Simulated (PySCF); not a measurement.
**TDDFT excited states: C8H5FO**

C₈H₅FO.
SMILES: `FC1=CC=CC2=COC=C12`

Computed with PySCF 2.14.0, density-fitted response routines, TDDFT CAM-B3LYP/def2-SVPD, vertical, gas phase, core orbitals frozen in the response. Isolated species at its GFN2-xTB geometry, gas phase.

List the vertical singlet excitations with oscillator strengths and describe the spectrum.

```
state  E (eV)  ν̃ (cm⁻¹)       f  |μ| (D)  symmetry  main configurations (H = HOMO, L = LUMO)
   S1    4.01      32370   0.118     2.78        A′                                 H→L (98%)
   S2    5.27      42520  0.0002     0.11         –                  H-1→L (49%), H→L+2 (48%)
   S3    5.81      46830  0.0001     0.06         –                               H→L+1 (92%)
   S4    6.09      49130   0.019     0.91        A′                  H-2→L (55%), H→L+4 (43%)
   S5    6.22      50160  0.0026     0.33        A′                  H→L+4 (55%), H-2→L (42%)
   S6    6.26      50470  0.0001     0.07         –                               H→L+3 (92%)
   S7    6.54      52770  0.0022     0.29        A″                               H→L+5 (88%)
   S8    6.63      53500   1.100     6.61        A′                  H→L+2 (48%), H-1→L (46%)
```

Triplets, Tamm–Dancoff:

```csv
state,E (eV),λ (nm),"main configurations (H = HOMO, L = LUMO)"
T1,2.33,533.0,H→L (94%)
T2,4.11,301.5,"H-2→L (52%), H→L+4 (39%)"
T3,4.28,289.8,"H→L+2 (50%), H-1→L (45%)"
```

The lowest singlet comes at 309 nm (387 kJ/mol) in the ultraviolet; it is of moderate strength; its leading configuration is HOMO→LUMO (98%). The strongest level in the table is S8 at 6.63 eV (187 nm, f = 1.100). It is the last of those listed, so stronger ones may follow. Löwdin shares by element: HOMO carbon 58% or more (atoms not listed hold the other 42%); LUMO carbon 35% or more, oxygen 14% (atoms not listed hold the other 51%). The listed states span 2.62 eV, and the widest gap between neighbours is 1.26 eV (S1 to S2). Weighted by f, the mean energy of these states is 6.38 eV. The oscillator strengths of these states sum to 1.242; summed over the whole spectrum of an exact calculation they would give the number of electrons, 70 (Thomas–Reiche–Kuhn). Symmetry labels in Cs follow from the direction of the transition dipole and are given only for states with f of 0.002 or more. Only the lowest 8 singlets were computed, as vertical energies without vibronic structure.

Time and hardware: the TDDFT CAM-B3LYP/def2-SVPD run behind this (15 atoms in its input) took 70 s on one thread of Arm Neoverse V1, with a peak memory of 1.1 GiB. The host was shared with other jobs, which can slow a run.
